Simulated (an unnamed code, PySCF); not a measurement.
Conformers of C4H6S (SMILES C=CSC=C), B3LYP-D3(BJ)/def2-TZVP minima from an xTB search, which can miss the lowest.
Conformer 1 (charge 0, multiplicity 1):
```xyz
11

C      2.2752    -0.3195    -0.0948
C      1.1054     0.0572     0.4094
S      0.1628     1.3871    -0.2410
C     -1.4858     0.8267    -0.0345
C     -1.9117    -0.4046     0.2326
H      2.8741    -1.0691     0.4057
H      2.6744     0.1134    -1.0030
H      0.7042    -0.3905     1.3121
H     -2.1890     1.6435    -0.1521
H     -2.9689    -0.5973     0.3552
H     -1.2406    -1.2469     0.3281
```

Frozen-core correlation. CBS(a, b) extrapolates the correlation energy as X⁻³ and adds the Hartree–Fock energy of set b. MP2 and its Hartree–Fock in cc-pV(Q+d)Z are density fitted. Rows in 6-31G* carry no dispersion term and start afresh at each structure (6-31G* with six Cartesian d functions).

Run with the unnamed code with Gaussian orbitals; PySCF for 6-31G* rows. Each number belongs to the level named beside it.

Electronic energies of 3 conformers above conformer 1 (kcal/mol):

| level | conformer 1 | conformer 2 | conformer 3 |
|---|---|---|---|
| PBE/def2-TZVPP | 0.00 | 0.23 | 2.76 |
| B3LYP/6-31G* | 0.00 | 0.76 | 2.93 |
| wB97M-V/def2-TZVPP | 0.00 | 0.91 | 3.04 |
| MP2/CBS(cc-pV(T+d)Z, cc-pV(Q+d)Z) + ΔCCSD(T)/cc-pV(T+d)Z | 0.00 | 1.12 | 2.94 |

Q: Give Boltzmann populations at 298.15 K for each level, counting each conformer once and leaving out zero-point, thermal and symmetry terms.

A: 
Weights exp(−E/RT) with RT = 0.5925 kcal/mol, divided by their sum:
- PBE/def2-TZVPP: 59 %, 40 %, 1 %
- B3LYP/6-31G*: 78 %, 22 %, 1 %
- wB97M-V/def2-TZVPP: 82 %, 18 %, 0 %
- MP2/CBS(cc-pV(T+d)Z, cc-pV(Q+d)Z) + ΔCCSD(T)/cc-pV(T+d)Z: 86 %, 13 %, 1 %
The share of conformer 1 runs from 59 to 86 % over these levels.
